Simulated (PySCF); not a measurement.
Job file and geometry (Å, from GFN2-xTB) of an NMR shielding run on SMILES CNc1ccccc1[O][GeH3], C7H11GeNO, GIAO PBE0/pcSseg-1 NMR shielding, non-relativistic, gas phase in PySCF; density fitting, a coarse starting grid and PySCF grid level 2 are the driver's defaults:

```
{"job": {"kind": "nmr", "xc": "PBE0", "basis": "pcSseg-1"}, "charge": 0, "multiplicity": 1}
C     -2.923920     0.630779    -0.789361
N     -1.485912     0.685725    -0.832914
C     -0.697510    -0.205461    -0.141186
C     -1.156621    -1.431198     0.333475
C     -0.298977    -2.315743     0.965309
C      1.031235    -1.993273     1.146369
C      1.504166    -0.772935     0.686668
C      0.662954     0.114215     0.050358
O      1.077823     1.337202    -0.413580
Ge     2.692956     2.011281    -0.419774
H     -3.272248    -0.294382    -1.251710
H     -3.323216     1.466401    -1.360227
H     -3.320936     0.679587     0.232967
H     -1.082523     1.609540    -0.886390
H     -2.193466    -1.697843     0.205724
H     -0.679916    -3.261184     1.321771
H      1.702146    -2.678071     1.641019
H      2.543242    -0.492193     0.822130
H      2.398277     3.312809    -1.081030
H      3.197094     2.175032     0.986656
H      3.616433     1.136655    -1.216745
```

Question: What does the program print?

Answer: 
```
coarse grid: 81168 points
cycle   1  E = -2479.2079314734  dE =  1.094e+00  |g| = 1.092e+00  |ddm| = 4.595e+00
cycle   2  E = -2479.0719994840  dE =  1.359e-01  |g| = 1.368e+00  |ddm| = 1.753e+00
cycle   3  E = -2479.3347327728  dE = -2.627e-01  |g| = 2.515e-01  |ddm| = 1.200e+00
cycle   4  E = -2479.3450313701  dE = -1.030e-02  |g| = 7.804e-02  |ddm| = 2.490e-01
cycle   5  E = -2479.3459671843  dE = -9.358e-04  |g| = 2.346e-02  |ddm| = 8.652e-02
cycle   6  E = -2479.3461076961  dE = -1.405e-04  |g| = 7.212e-03  |ddm| = 3.072e-02
cycle   7  E = -2479.3461203648  dE = -1.267e-05  |g| = 1.321e-03  |ddm| = 8.316e-03
cycle   8  E = -2479.3461207203  dE = -3.555e-07  |g| = 4.917e-04  |ddm| = 1.505e-03
final grid: 172792 points
cycle   9  E = -2479.3461021030  dE =  2.094e-08  |g| = 7.771e-04  |ddm| = 2.777e-03
cycle  10  E = -2479.3461018642  dE =  2.388e-07  |g| = 1.258e-03  |ddm| = 1.821e-03
cycle  11  E = -2479.3461022409  dE = -3.767e-07  |g| = 1.009e-04  |ddm| = 1.195e-03
cycle  12  E = -2479.3461022435  dE = -2.617e-09  |g| = 1.445e-05  |ddm| = 1.092e-04
cycle  13  E = -2479.3461022436  dE = -3.820e-11  |g| = 7.021e-06  |ddm| = 2.032e-05
converged SCF energy = -2479.3461022436

GIAO shielding tensors (ppm)
atom      isotropic    diamagn.    paramagn.     s11        s22        s33       span
  0 C      155.262     243.473     -88.211    130.178    151.424    184.185     54.007
  1 N      200.606     326.568    -125.962    164.651    202.733    234.434     69.783
  2 C       41.800     255.498    -213.698    -23.931      3.698    145.633    169.564
  3 C       74.224     254.159    -179.935    -16.024     60.390    178.305    194.329
  4 C       59.841     254.055    -194.215    -48.627     51.208    176.940    225.567
  5 C       67.463     254.271    -186.808    -33.587     61.132    174.843    208.431
  6 C       70.037     259.201    -189.164    -17.579     63.436    164.253    181.832
  7 C       35.295     252.818    -217.523    -35.302     28.168    113.020    148.322
  8 O      266.151     409.582    -143.431    184.481    284.822    329.150    144.669
  9 Ge    1424.356    2756.105   -1331.749   1310.531   1329.914   1632.625    322.094
 10 H       28.613      28.819      -0.205     24.451     26.033     35.356     10.904
 11 H       28.635      27.448       1.186     23.498     27.224     35.182     11.683
 12 H       29.032      28.770       0.262     24.688     26.398     36.009     11.321
 13 H       27.743      38.269     -10.526     15.450     31.109     36.668     21.218
 14 H       25.064      32.704      -7.639     20.283     24.908     30.001      9.718
 15 H       24.565      30.063      -5.498     20.975     25.773     26.946      5.971
 16 H       24.944      30.458      -5.515     21.116     26.294     27.421      6.304
 17 H       25.087      33.542      -8.455     20.218     24.389     30.654     10.436
 18 H       26.856      29.183      -2.327     19.146     23.248     38.174     19.028
 19 H       26.494      28.897      -2.403     20.041     22.153     37.287     17.247
 20 H       26.548      28.808      -2.260     20.157     22.149     37.337     17.180
```

Relativistic effects, spin–orbit coupling among them, are left out; they matter for Ge and for the light atoms bonded to it.

Size and cost of the density-fitted run: 249 basis functions, 46 s wall time on 1 thread of an x86-64 server CPU, shared host.
